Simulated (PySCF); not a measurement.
An unknown is described by computed data only.

Formula: C5H5BF3N.

| Property | Result |
| --- | --- |
| 1H NMR | chemical shifts (computed TMS as zero) by class: 8.86 (2 H), 7.93 (1 H), 7.48 (2 H) ppm [GIAO B3LYP/pcSseg-1] |
| UV, first state | lowest singlet excitation: 5.53 eV (224 nm, f = 0.067) [TDDFT CAM-B3LYP/def2-SVPD] |
| 13C NMR | chemical shifts (computed TMS as zero) by class: 151.2 (2 C), 147.5 (1 C), 130.6 (2 C) ppm [GIAO B3LYP/pcSseg-1] |
| UV, strongest line | among the 10 lowest singlet transitions: S5 at 7.41 eV (167 nm, f = 0.655) [TDDFT CAM-B3LYP/def2-SVPD] |
| Polarisability | 76.0 au [CAM-B3LYP/def2-SVPD] |
| Dipole | 8.21 D [CAM-B3LYP/def2-SVPD] |
| XPS | B1s 199.0, C1s 291.9 (×2), C1s 292.1, C1s 292.6 (×2), N1s 406.9, F1s 691.7 (×3) eV [ΔSCF SCAN, pcX-2 on the ionised atom, pcseg-1 elsewhere, spin-free X2C] |
| Rotational structure | rotational constants A, B, C: 2.731, 0.945, 0.814 GHz [PBE0-D3(BJ)/def2-SVP] |

Electronic properties: PySCF, gas phase, density fitting. Levels stand in brackets. Isolated species at its PBE0-D3(BJ)/def2-SVP geometry (one conformer only). Each NMR value is the plain mean over a class of atoms that symmetry, rotation or inversion makes alike.

Q: Propose a structure and show how it fits.

A: 5 carbons fall into 3 classes; from least to most shielded: carbon bonded to C, N and H (151.2 ppm, 2 C), carbon bonded to 2 C and H (147.5 ppm), carbon bonded to 2 C and H (130.6 ppm, 2 C). Hydrogen classes from least to most shielded: 2 H on 2 like atoms (carbon bonded to C, N and H) (8.86 ppm), 1 H on a carbon bonded to 2 C and H (7.93 ppm), 2 H on 2 like atoms (carbon bonded to 2 C and H) (7.48 ppm). The core levels belong to: B1s 199.0 eV, boron bonded to 3 F and N; C1s 291.9 eV, carbon bonded to 2 C and H; C1s 292.1 eV, carbon bonded to 2 C and H; C1s 292.6 eV, carbon bonded to C, N and H; N1s 406.9 eV, nitrogen bonded to B and 2 C; F1s 691.7 eV, fluorine bonded to B. One atom of each topological class was ionised and stands for its class. The hole state at 292.1 eV has ⟨S²⟩ = 0.84 against 0.75, so that value is less sure. The optimised geometry has point group C1 and is an asymmetric top. Structure: B(py)F3 (`FB(F)(F)<-n1ccccc1`). The assignments are read from this structure; whether some other isomer fits the data as well wasn't checked.

Timing: 4 timed runs behind this (inputs of 15 atoms) took 27 s to 3.2 min of wall time each, on one thread of Arm Neoverse V2. Of these: B3LYP/pcSseg-1 NMR shielding, 27 s; TDDFT CAM-B3LYP/def2-SVPD, 83 s; PBE0-D3(BJ)/def2-SVP geometry optimisation, 3.2 min. The times give a sense of scale, and aren't a controlled comparison. The hosts were shared, so the times are rough.
